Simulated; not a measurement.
H$_{4}$S$_{3}$Si (`S[SiH](S)S`). Charge 0, multiplicity 1.

```xyz
8

S     2.152   -0.267    0.531
Si    0.086    0.075    0.178
S    -0.865   -1.233    1.568
S    -0.245   -0.305   -1.895
H     2.536    0.257   -0.646
H    -0.384    1.451    0.465
H    -1.914   -0.411    1.740
H    -1.367    0.434   -1.941
```

Problem. List the harmonic frequencies (cm⁻¹, unscaled) at PBE0-D4/def2-TZVP. (Estimate.)

Solution. Computed: 52, 149, 163, 188, 217, 245, 443, 545, 554, 686, 703, 782, 799, 822, 2224, 2704, 2706, 2712.

Problem. Is this a minimum?

Solution. Yes, all 18 modes are real.

Problem. Give the ideal-gas thermochemistry at 298.15 K and 1 bar (rigid rotor, harmonic oscillator; point group C1, symmetry number 1).

Solution. Zero-point energy 99.9 kJ/mol; H(298) − E = 122.4 kJ/mol; entropy 367.5 J/(mol·K), of which translation 169.4, rotation 118.3, vibration 79.8; G(298) − E = 12.9 kJ/mol. Modes under 100 cm⁻¹ are hindered rotations or soft bends, so the harmonic entropy is rough.

Problem. And at 400, 500, 600, 800 and 1000 K?

Solution. 
| T (K) | H − E (kJ/mol) | S (J/mol/K) | G − E (kJ/mol) |
| --- | --- | --- | --- |
| 400 | 134.4 | 402.0 | -26.4 |
| 500 | 147.3 | 430.6 | -68.0 |
| 600 | 160.8 | 455.3 | -112.4 |
| 800 | 189.7 | 496.7 | -207.7 |
| 1000 | 220.2 | 530.7 | -310.6 |

Problem. Rotational constants (cm⁻¹)?

Solution. 0.0841, 0.07076, 0.04162.

Wall times of runs on this molecule (8 atoms): PBE0-D4/def2-TZVP relaxation, 1.8 min; PBE0-D4/def2-TZVP vibrational analysis, 4.6 min. They ran on 2 threads (processor not recorded). The program was a development build.
